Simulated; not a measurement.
Reactions of CH4ClGeN, SMILES `N=[C](Cl)[GeH3]`.

Gas-phase electronic energies from the program, PBE0-D4/def2-TZVP geometries. CCSD(T)/CBS adds triple-zeta CCSD(T) − MP2 to the extrapolated MP2 energy (def2 sets, frozen cores). This one scheme is used for every species. DFT in def2-TZVPP. For Br, Ge outer-core shells are correlated without core-valence functions, which leaves a few kJ/mol of doubt a bond. Scalar relativity is left out up to krypton. Each species was taken in one conformer, which may not be the lowest.

```
                                                                               reaction  CCSD/CBS(def2) (eV)  PBE-D4 (eV)  r2SCAN-D4 (eV)  ωB97X-V (eV)  CCSD(T)/CBS(def2) (eV)
                                  `N=[C](Cl)[GeH3]` + `OPO` → `O[P](O)[GeH3]` + `N=CCl`                -0.14        -0.28           -0.23         -0.18                   -0.14
                        `N=[C](Cl)[GeH3]` + `C[SiH2]Br` → `C[SiH2][GeH3]` + `N=C(Cl)Br`                 1.35         1.03            1.16          1.26                    1.31
                                          `N=[C](Cl)[GeH3]` + `BO` → `BOC(=N)Cl` + GeH₄                 0.49         0.41            0.37          0.36                    0.50
                                   `N=[C](Cl)[GeH3]` + `CCN` → `CC[NH][GeH3]` + `N=CCl`                -0.14        -0.06           -0.09         -0.14                   -0.12
`N=[C](Cl)[GeH3]` + `F[C@H]1O[Si@H]1[SiH3]` → `F[C@H]1O[Si@H]1[GeH3]` + `N=C([SiH3])Cl`                -0.35        -0.34           -0.37         -0.32                   -0.35
        `N=[C](Cl)[GeH3]` + `O[C@@H]1S[Si@H]1F` → `F[Si@H]1S[C@@H]1[GeH3]` + `N=C(O)Cl`                -0.83        -0.77           -0.85         -0.85                   -0.82
                                `N=[C](Cl)[GeH3]` + `N=C=O` → `O=C=[N][GeH3]` + `N=CCl`                -0.59        -0.44           -0.51         -0.59                   -0.54
                          `N=[C](Cl)[GeH3]` + `O[SiH2]S` → `O[SiH2][S][GeH3]` + `N=CCl`                -0.62        -0.61           -0.63         -0.63                   -0.61
                  `N=[C](Cl)[GeH3]` + `O=CO[SiH2]F` → `F[SiH2][O][GeH3]` + `N=C(Cl)C=O`                -0.39        -0.23           -0.30         -0.33                   -0.37
                            `N=[C](Cl)[GeH3]` + `C#CCO` → `O[CH2][GeH3]` + `C#CC(=N)Cl`                 0.12         0.04            0.05          0.13                    0.11
```

Largest T1 diagnostic: 0.018, for `N=C=O`.

Wall times of runs on species here (4 to 13 atoms): PBE-D4/def2-TZVPP single point (28 runs), 0.75 to 8 s each on 2 to 4 threads; r2SCAN-D4/def2-TZVPP single point (28 runs), 1.4 to 11 s each on 2 to 4 threads; PBE0-D4/def2-TZVP relaxation (28 runs), 2.5 to 77 s each on 2 to 4 threads, plus one NVIDIA H100 GPU for one of the runs; PBE0-D4/def2-TZVP vibrational analysis (25 runs), 13 s to 4.1 min each on 2 to 4 threads, plus one NVIDIA H100 GPU for one of the runs. They ran on various AMD EPYC, Arm Neoverse and Intel Xeon processors (where recorded). Some hosts and some GPUs were shared, so the times are rough. The program was a development build.
